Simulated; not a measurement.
Input:

Input:
```yaml
crystal:
  periodic: [false, false, false]
  atoms:
    - {symbol: Ca, position_ang: [-0.00000000, -0.00000000, -1.07099997]}
    - {symbol: Cl, position_ang: [0.00000000, 0.00000000, 1.25999996]}
basis:
  gaussian:
    orbitals: def2-TZVPP
hamiltonian:
  xc: pbe
total_charge: 1
magnetization: {spin_polarized: false}
correlation: {method: rpa, electrons: outside_noble_gas}
```

Problem. Predict the final energy.

Solution. -1136.45224 Eh (RPA@PBE/def2-TZVPP). The basis has 78 functions.
